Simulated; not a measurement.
Reactions of C$_{3}$H$_{9}$In (`C[CH](C)[InH2]`).

Gas-phase electronic energies from the program, PBE0-D4/def2-TZVP geometries. CCSD(T)/CBS adds triple-zeta CCSD(T) − MP2 to the extrapolated MP2 energy (def2 sets, frozen cores). This one scheme is used for every species. DFT in def2-TZVPP. def2 core potentials past Kr. For Ge, In, Se, Sn outer-core shells are correlated without core-valence functions, which leaves a few kJ/mol of doubt a bond. Scalar relativity is left out up to krypton. Each species was taken in one conformer, which may not be the lowest.

| reaction | PBE-D4 (kcal/mol) | CCSD(T)/CBS(def2) (kcal/mol) |
| --- | --- | --- |
| `C[CH](C)[InH2]` + `[OH][Sn]([OH])([Cl])[Cl]` → `C[O][Sn]([OH])([Cl])[Cl]` + `C[CH2][InH2]` | 11.2 | 12.3 |
| `C[CH](C)[InH2]` + `CC(C)(C)C[SiH3]` → `[SiH3][CH2][InH2]` + `CC(C)C(C)(C)C` | -7.2 | -9.1 |
| `C[CH](C)[InH2]` + `[OH][Ge]([OH])([F])[Cl]` → `C[O][Ge]([OH])([F])[Cl]` + `C[CH2][InH2]` | 10.9 | 12.0 |
| `C[CH](C)[InH2]` + `FB1CN1` → `[InH2][B]1CN1` + `CC(C)F` | 26.4 | 28.5 |
| `C[CH](C)[InH2]` + diethylzinc → `C[CH2][InH][CH](C)C` + `C[CH2][ZnH]` | 0.5 | -0.5 |
| `C[CH](C)[InH2]` + `BO` → `CC(C)BO` + `[InH3]` | -8.6 | -6.5 |
| `C[CH](C)[InH2]` + `OBF` → `FB[O][InH2]` + propane | -23.2 | -25.0 |
| `C[CH](C)[InH2]` + `C[SeH]` → `C[Se][InH2]` + propane | -37.5 | -37.4 |
| `C[CH](C)[InH2]` + `C=N` → `C=[N][InH2]` + propane | -8.4 | -8.0 |
| `C[CH](C)[InH2]` + `C[S][AlH][OH]` → `C[S][AlH][O][InH2]` + propane | -21.3 | -23.1 |

Largest T1 diagnostic: 0.016, for `FB[O][InH2]`.

Wall times of runs on species here (4 to 23 atoms): PBE-D4/def2-TZVPP single point (27 runs), 0.75 to 10 s each on 2 to 4 threads, plus one NVIDIA H100 GPU for 5 of the runs; PBE0-D4/def2-TZVP vibrational analysis (21 runs), 11 s to 10 min each on 2 to 4 threads, plus one NVIDIA H100 GPU for one of the runs. They ran on various AMD EPYC, Arm Neoverse and Intel Xeon processors (where recorded). Some hosts and some GPUs were shared, so the times are rough. The program was a development build.
